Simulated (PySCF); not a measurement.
## Ionisation energy of Po⁸¹⁺ by level of theory

Po⁸¹⁺ [He] 2s1 (2S) → Po⁸²⁺ 1s2 (1S), as a difference of total energies. Computed with PySCF 2.14 in an even-tempered Gaussian basis (18 s from 66 bohr⁻², ratio 2.2; 8 p from 100 bohr⁻², ratio 2.4; 5 d from 300 bohr⁻², ratio 2.4; 5 f from 450 bohr⁻², ratio 2.4; 4 g from 680 bohr⁻², ratio 2.4), with scalar relativity by spin-free X2C-1e. Correlated levels: nothing frozen; virtual orbitals above 40 to 60 times the deepest correlated orbital energy dropped. The calculations carry no spin-orbit coupling.

```
                 method  ionisation energy (eV)  difference from reference (eV)
                    UHF                 26432.3                           +41.9
                    LDA                 26415.9                           +25.5
                    PBE                 26442.6                           +52.2
                   PBE0                 26440.0                           +49.6
                 r2SCAN                 26428.1                           +37.7
                 B2PLYP                 26437.5                           +47.1
                  TPSSh                 26439.3                           +48.9
    MP2 (all electrons)                 26432.5                           +42.1
SCS-MP2 (all electrons)                 26432.5                           +42.1
```

Reference: 26390.4 ± 0.4 eV (theoretical estimate listed by NIST; NIST Atomic Spectra Database, ionization energies).

For this ion Breit and QED terms and the two-electron picture change, all absent here, outweigh the differences among the correlated methods.
